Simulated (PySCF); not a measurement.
Choosing a molecule for a target property.

Species are written as SMILES; each is one conformer at its optimised geometry, gas phase, non-relativistic unless stated; the electronic structure was computed with PySCF and density fitting.

Dipoles, sizes and rotational constants follow the conformer. The torsions of the flexible species, by atom-mapped SMILES:
- `[CH3:1][CH2:2][N:3]=[C:4]=[S:5]`: C1–C2–N3–C4 -3°
- `[CH2:1]=[CH:2][CH2:3][CH2:4][O:5][CH2:6][CH3:7]`: C1–C2–C3–C4 134°, C2–C3–C4–O5 -77°, C3–C4–O5–C6 79°, C4–O5–C6–C7 174°
- `[CH2:1]=[N:2][c:3]1[cH:4][cH:5][s:6][cH:7]1`: C1–N2–C3–C4 148°
- `[CH3:1]/[CH:2]=[C:3](\[CH2:4][OH:5])[O:6][CH:7]=[O:8]`: C2–C3–C4–O5 78°, C2–C3–O6–C7 -128°, C3–O6–C7–O8 1°, H–O5–C4–C3 61°
- `[CH2:1]=[CH:2][SiH2:3][NH2:4]`: C1–C2–Si3–N4 143°, H–N4–Si3–C2 174°, H–N4–Si3–C2 -49°

The conformers of `ClC[C@H]1C=CC[SiH2]1` aren't listed.

Question: Wanted: smallest rotational constant below 1.4 GHz (GFN2-xTB) and HOMO–LUMO gap below 8.5 eV (CAM-B3LYP/def2-SVPD), at GFN2-xTB geometries. Which candidate meets both?
A. `Cc1coc(F)p1`
B. `C1=CC=CC1=CF`
C. `C=CCCOCC`
D. `CCN=C=S`

Answer: A. Computed values:
| species | smallest rotational constant | HOMO–LUMO gap |
| --- | --- | --- |
| C=CCCOCC | 1.212 GHz | 9.56 eV |
| Cc1coc(F)p1 | 1.325 GHz | 8.24 eV |
| C1=CC=CC1=CF | 1.540 GHz | 6.93 eV |
| CCN=C=S | 1.606 GHz | 8.73 eV |

Question: Wanted: static isotropic polarisability above 80 au (CAM-B3LYP/def2-SVPD) and HOMO energy below -8.4 eV (CAM-B3LYP/def2-SVPD), at GFN2-xTB geometries. Which candidate meets both?
A. `C=NC1=CSC=C1`
B. `c1(F)occ(C)p1`
C. `ClC[C@H]1C=CC[SiH2]1`
D. `CCN=C=S`

Answer: C. Computed values:
```
             species  static isotropic polarisability  HOMO energy
             CCN=C=S                          68.0 au     -8.28 eV
       c1(F)occ(C)p1                          71.6 au     -8.05 eV
        C=NC1=CSC=C1                          84.4 au     -7.80 eV
ClC[C@H]1C=CC[SiH2]1                          93.2 au     -8.56 eV
```

Question: Wanted: dipole moment between 2 D and 2.7 D (CAM-B3LYP/def2-SVPD) and lowest singlet excitation below 5.6 eV (TDDFT CAM-B3LYP/def2-SVPD), at GFN2-xTB geometries. Which candidate meets both?
A. `Cc1coc(F)p1`
B. `C/C=C(\CO)OC=O`
C. `C=C[SiH2]N`
D. `CCN=C=S`
E. `C=CCCOCC`

Answer: A. Computed values:
```
       species  dipole moment  lowest singlet excitation
    C=C[SiH2]N         0.97 D                    6.24 eV
      C=CCCOCC         1.18 D                    6.75 eV
   Cc1coc(F)p1         2.55 D                    5.37 eV
C/C=C(\CO)OC=O         2.88 D                    5.90 eV
       CCN=C=S         3.45 D                    4.59 eV
```

Timing: 8 timed runs behind this (TDDFT CAM-B3LYP/def2-SVPD; inputs of 10 to 19 atoms) needed 12 to 69 s of wall time each (median 33 s), on one thread of Arm Neoverse V1 or Intel Xeon Platinum 8259CL (where recorded). Some hosts were shared with other jobs.
